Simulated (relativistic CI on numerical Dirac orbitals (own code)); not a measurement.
# Forbidden transitions in Fr16+

These numbers are calculated, not measured: Dirac-Coulomb-Breit CI, orbitals from a KLI potential per configuration, a model potential for QED, unscaled Slater integrals (own radial code, finite nucleus).

Configurations in the expansion (outside the closed core [Kr] 4d10): 4f¹⁴5s²5p⁶5d³, 4f¹⁴5s²5p⁶5d²5f, 4f¹⁴5s²5p⁵5d⁴, 4f¹⁴5s²5p⁶5d²6s, 4f¹⁴5s²5p⁶5d²5g, 4f¹⁴5s²5p⁶5d²6p, 4f¹⁴5s5p⁶5d⁴, 4f¹⁴5s²5p⁵5d³5f, 4f¹⁴5s²5p⁶5d5f6s, 4f¹⁴5s²5p⁶5d6s6p, 4f¹⁴5s²5p⁶5d²6d, 4f¹⁴5s²5p⁵5d³5g, 4f¹⁴5s5p⁶5d³5f, 4f¹⁴5s²5p⁵5d³6s, 4f¹⁴5s²5p⁶5d²7s, 4f¹⁴5s²5p⁶5d²6f, 4f¹⁴5s²5p⁶5d²7p, 4f¹⁴5s²5p⁶5d5f5g, 4f¹⁴5s²5p⁶5d5g6p, 4f¹⁴5s²5p⁶5d²7d, 4f¹³5s²5p⁶5d⁴, 4f¹⁴5s²5p⁶5d²8s, 4f¹⁴5s²5p⁶5d²8p, 4f¹⁴5s²5p⁶5d5f², 4f¹⁴5s²5p⁶5f³, 4f¹⁴5s²5p⁶5f²6s, 4f¹⁴5s²5p⁶5f²5g, 4f¹⁴5s²5p⁶5f²6p, 4f¹⁴5s²5p⁶5d6s², 4f¹⁴5s²5p⁶5f6s², 4f¹⁴5s²5p⁶5g6s², 4f¹⁴5s²5p⁶6s²6p, 4f¹⁴5s²5p⁶5d5f6p, 4f¹⁴5s²5p⁶5f6s6p, 4f¹⁴5s²5p⁶5f5g6p, 4f¹⁴5s²5p⁶5f6p², 4f¹⁴5s²5p⁶5d5g², 4f¹⁴5s²5p⁶5f5g², 4f¹⁴5s²5p⁶5g²6s, 4f¹⁴5s²5p⁶5g³, 4f¹⁴5s²5p⁶5g²6p, 4f¹⁴5s²5p⁶5d6p², 4f¹⁴5s²5p⁶6s6p², 4f¹⁴5s²5p⁶5g6p², 4f¹⁴5s²5p⁶6p³, 4f¹⁴5p⁶5d⁵, 4f¹⁴5p⁵5d⁶, 4f¹⁴5s²5p⁶5d5g6s, 4f¹⁴5s²5p⁶5f5g6s, 4f¹⁴5s²5p⁶5g6s6p, 4f¹⁴5s5p⁶5d²6s², 4f¹⁴5s5p⁶5d5f6s², 4f¹⁴5s5p⁶5d5g6s², 4f¹⁴5s5p⁶5d6s²6p. Double excitations out of closed p, d and f shells are left out; levels of such configurations are missing from the list, as are those of other unlisted configurations, and high levels can miss mixing partners. These lack a partner that the ground configuration has and come out too high: 4f¹⁴5s²5p⁵5d³5f, 4f¹⁴5s²5p⁶5d²6d, 4f¹⁴5s²5p⁵5d³5g, 4f¹⁴5s5p⁶5d³5f, 4f¹⁴5s²5p⁵5d³6s.

```csv
λ vac (nm),Lower,Upper,Type,A (s⁻¹),gf,Branching (%)
14.164,4f¹⁴5s²5p⁶5d³ ⁴F3/2 [1],4f¹⁴5s²5p⁶5d²6s ⁴P1/2 [27],E2,2.58e+06,1.55e-05,37.2
14.555,4f¹⁴5s²5p⁶5d³ ⁴F5/2 [2],4f¹⁴5s²5p⁶5d²6s ⁴F5/2 [32],E2,4.52e+05,8.61e-06,6.2
14.599,4f¹⁴5s²5p⁶5d³ ⁴F7/2 [4],4f¹⁴5s²5p⁶5d²6s ⁴P5/2 [36],E2,1.37e+06,2.63e-05,18.3
14.651,4f¹⁴5s²5p⁶5d³ ⁴F5/2 [2],4f¹⁴5s²5p⁶5d²6s ⁴F7/2 [31],E2,1.74e+06,4.48e-05,27.8
14.686,4f¹⁴5s²5p⁶5d³ ⁴P1/2 [6],4f¹⁴5s²5p⁶5d²6s ⁴P5/2 [36],E2,1.08e+06,2.10e-05,14.4
14.772,4f¹⁴5s²5p⁶5d³ ⁴F3/2 [1],4f¹⁴5s²5p⁶5d²6s ⁴F5/2 [22],E2,2.50e+06,4.90e-05,35.0
14.798,4f¹⁴5s²5p⁶5d³ ⁴P3/2 [3],4f¹⁴5s²5p⁶5d²6s ⁴F5/2 [32],E2,4.35e+05,8.57e-06,5.9
14.886,4f¹⁴5s²5p⁶5d³ ⁴F3/2 [1],4f¹⁴5s²5p⁶5d²6s ⁴F3/2 [21],E2,1.41e+06,1.88e-05,25.9
14.897,4f¹⁴5s²5p⁶5d³ ⁴P3/2 [3],4f¹⁴5s²5p⁶5d²6s ⁴F7/2 [31],E2,6.52e+05,1.73e-05,10.4
14.936,4f¹⁴5s²5p⁶5d³ ²G9/2 [5],4f¹⁴5s²5p⁶5d²6s ⁴F5/2 [32],E2,1.75e+06,3.51e-05,23.8
14.975,4f¹⁴5s²5p⁶5d³ ⁴F7/2 [4],4f¹⁴5s²5p⁶5d²6s ⁴F7/2 [31],E2,8.43e+05,2.27e-05,13.5
14.991,4f¹⁴5s²5p⁶5d³ ⁴F5/2 [2],4f¹⁴5s²5p⁶5d²6s ⁴P1/2 [27],E2,9.19e+05,6.19e-06,13.2
15.037,4f¹⁴5s²5p⁶5d³ ²G9/2 [5],4f¹⁴5s²5p⁶5d²6s ⁴F7/2 [31],E2,5.30e+05,1.44e-05,8.5
15.657,4f¹⁴5s²5p⁶5d³ ⁴F9/2 [9],4f¹⁴5s²5p⁶5d²6s ⁴P5/2 [36],E2,2.01e+06,4.44e-05,26.8
15.674,4f¹⁴5s²5p⁶5d³ ⁴F5/2 [2],4f¹⁴5s²5p⁶5d²6s ⁴F5/2 [22],E2,6.83e+05,1.51e-05,9.6
15.752,4f¹⁴5s²5p⁶5d³ ⁴P5/2 [7],4f¹⁴5s²5p⁶5d²6s ⁴F7/2 [31],E2,2.16e+05,6.44e-06,3.5
15.803,4f¹⁴5s²5p⁶5d³ ⁴F5/2 [2],4f¹⁴5s²5p⁶5d²6s ⁴F3/2 [21],E2,1.60e+06,2.40e-05,29.4
15.832,4f¹⁴5s²5p⁶5d³ ⁴F7/2 [8],4f¹⁴5s²5p⁶5d²6s ⁴F5/2 [32],E2,2.26e+06,5.09e-05,30.7
15.946,4f¹⁴5s²5p⁶5d³ ⁴F7/2 [8],4f¹⁴5s²5p⁶5d²6s ⁴F7/2 [31],E2,7.33e+05,2.23e-05,11.7
15.957,4f¹⁴5s²5p⁶5d³ ⁴P3/2 [3],4f¹⁴5s²5p⁶5d²6s ⁴F5/2 [22],E2,3.44e+05,7.87e-06,4.8
15.973,4f¹⁴5s²5p⁶5d³ ⁴F9/2 [9],4f¹⁴5s²5p⁶5d²6s ⁴F5/2 [32],E2,5.37e+05,1.23e-05,7.3
16.045,4f¹⁴5s²5p⁶5d³ ⁴F7/2 [4],4f¹⁴5s²5p⁶5d²6s ⁴F5/2 [22],E2,1.37e+06,3.16e-05,19.1
16.089,4f¹⁴5s²5p⁶5d³ ⁴F9/2 [9],4f¹⁴5s²5p⁶5d²6s ⁴F7/2 [31],E2,9.46e+05,2.94e-05,15.1
16.090,4f¹⁴5s²5p⁶5d³ ⁴P3/2 [3],4f¹⁴5s²5p⁶5d²6s ⁴F3/2 [21],E2,1.02e+06,1.59e-05,18.7
16.117,4f¹⁴5s²5p⁶5d³ ²G9/2 [5],4f¹⁴5s²5p⁶5d²6s ⁴F5/2 [22],E2,2.06e+06,4.82e-05,28.9
16.146,4f¹⁴5s²5p⁶5d³ ⁴P5/2 [7],4f¹⁴5s²5p⁶5d²6s ⁴P1/2 [27],E2,3.11e+06,2.43e-05,44.8
16.180,4f¹⁴5s²5p⁶5d³ ⁴F7/2 [4],4f¹⁴5s²5p⁶5d²6s ⁴F3/2 [21],E2,6.96e+05,1.09e-05,12.8
16.182,4f¹⁴5s²5p⁶5d³ ⁴P3/2 [10],4f¹⁴5s²5p⁶5d²6s ⁴F5/2 [32],E2,1.09e+06,2.56e-05,14.8
16.286,4f¹⁴5s²5p⁶5d³ ⁴P1/2 [6],4f¹⁴5s²5p⁶5d²6s ⁴F3/2 [21],E2,6.31e+05,1.00e-05,11.6
16.511,4f¹⁴5s²5p⁶5d³ ²H11/2 [12],4f¹⁴5s²5p⁶5d²6s ⁴F7/2 [31],E2,3.77e+05,1.23e-05,6.0
```

Terms are leading LS components. Brackets give the number of a level in order of energy, since labels repeat. The list gives strong lines, with weight on those to low levels, among the lowest 400 of 6532 levels, so that lines to higher ones, which can be the strongest, are missing. Levels whose partners in the same complex of configurations lie outside the list can be far off, and so can their lines. Rates are taken at the computed energies, electric ones in the length gauge.

At this charge energies of transitions that change n are usually good to better than 1 %, and those within a shell (Δn = 0) to a few per cent. Terms inside the open d or f shell come out 10 to 20 % too wide with unscaled integrals.

LS names give the leading component of a level, which can be under half, so a name can repeat, a term be missing and a line seem to break the LS rules.

Cost: the run behind this needed 14 s of wall time on one thread of Intel Xeon Platinum 8259CL (Skylake/Cascade Lake). The host was shared with other jobs.
